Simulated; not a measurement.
Relaxations of different proposals for one formula. H6S2Si2, drawn as [SiH3]SS[SiH3]. Multiplicity 1 throughout.

Start A:

```xyz
10

Si     1.8036     0.3099     1.6143
S      0.3542     0.9871     0.1799
S     -0.3551    -0.9883    -0.1795
Si    -1.8045    -0.3111    -1.6139
H      2.5548     1.4621     2.1346
H      2.7332    -0.6253     0.9640
H      1.1241    -0.3730     2.7250
H     -1.1175     0.3667    -2.7235
H     -2.7298     0.6296    -0.9654
H     -2.5629    -1.4577    -2.1355
```
Charge 0, spin multiplicity 1.

Level of theory: PBE0/def2-TZVP, restricted as run.

|  | start | first stationary point | final structure | point group; torsions Si1-S2-S3-Si4, H5-Si1-S2-S3, S2-S3-Si4-H8 (°) | ΔE (kcal/mol) |
|---|---|---|---|---|---|
| A | torsions set: Si1-S2-S3-Si4 = 180 deg, H5-Si1-S2-S3 = 180 deg, S2-S3-Si4-H8 = 60 deg | first-order saddle (C2h; mode on H/S; against the end: another conformation, Si–S–S–Si torsions 180° against 98°) | same bonds | C2; 98, 180, 61 | 0.0 |
| B | torsions set: Si1-S2-S3-Si4 = 120 deg, H5-Si1-S2-S3 = 0 deg, S2-S3-Si4-H8 = 120 deg | minimum | same bonds | C2; 97, 61, 180 | 0.0 |
| C | torsions set: Si1-S2-S3-Si4 = 120 deg, H5-Si1-S2-S3 = 120 deg, S2-S3-Si4-H8 = -60 deg | minimum | same bonds | C2; 98, 180, -61 | 0.0 |
| D | flat 2D drawing taken as the geometry | saddle of order 2 (C2h; mode on H; against the end: sorted bond angles differing by up to 64°; Si–S–S–Si torsions 180° against 98°) | same bonds | C2; -98, -180, -180 | 0.0 |
| E | force-field geometry of the drawing | minimum | same bonds | C2; -98, -61, -61 | 0.0 |
| F | torsions set: Si1-S2-S3-Si4 = 180 deg, H5-Si1-S2-S3 = -60 deg, S2-S3-Si4-H8 = 60 deg | first-order saddle (C2h; mode on H/S; against the end: another conformation, Si–S–S–Si torsions 180° against 98°) | same bonds | C2; -98, -61, 61 | 0.0 |

A symmetric start tends to keep its symmetry and may stop on a saddle point; such points were followed down their imaginary modes. ΔE is the electronic energy of the final structure above the lowest one found. Bonds are judged by distance (1.2 times the sum of covalent radii, 1.32 for bridging hydrogen, 1.5 where pieces are held stiffly; atoms across a flat four-ring of two O, N, S or halogen bridges, and doubly bridged s-block atoms, are not joined). A few starts can't show that the lowest structure is among them.
